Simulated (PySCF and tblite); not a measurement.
Values are calculated unless marked as measured or tabulated.
C6H8BrF, numbered as in [CH2:1]=[C:2]([CH3:3])/[C:4]([F:5])=[CH:6]\[CH2:7][Br:8].

Search: ETKDG and KDG, MMFF94s, GFN2-xTB, 90 starts; geometries at GFN2-xTB. Free energies are CAM-B3LYP-D3(BJ)/pcSseg-1 (IEF-PCM, cyclohexane) single points with GFN2-xTB rigid-rotor and vibrational terms (modes under about 100 cm⁻¹ blended into free rotors). Symmetry numbers and mirror images are counted. Conformers within 3 kcal/mol (GFN2-xTB free energy) were kept, 10 at most. Run with PySCF (density fitting) and tblite.

Rotational constants are equilibrium values for the commonest isotopes; dipoles come from the energy level named and are polarised by its solvent model.

Torsions listed: C3–C2–C4–F5, C4–C6–C7–Br8. Of a mirror pair one member is shown.

```csv
conformer,shape,symmetry
1,"39°, -101°",C1 (pair)
2,"46°, 116°",C1 (pair)
3,"162°, 96°",C1 (pair)
```

Problem. Give the rotational constants and dipole components.

Solution. 
```
conformer  A (MHz)  B (MHz)  C (MHz)  abs μa (D)  abs μb (D)  abs μc (D)      κ  Ic−Ia−Ib (u Å²)
        1     2869      623      551        1.36        0.95        1.79  -0.94            -70.6
        2     2513      585      548        1.58        1.77        1.07  -0.96           -142.4
        3     2711      644      559        0.95        1.15        1.82  -0.92            -67.0
```

Cost: the calculation behind this (16 atoms in its input) needed 3.9 min of wall time on one thread of Arm Neoverse N1. The host was shared with other jobs.
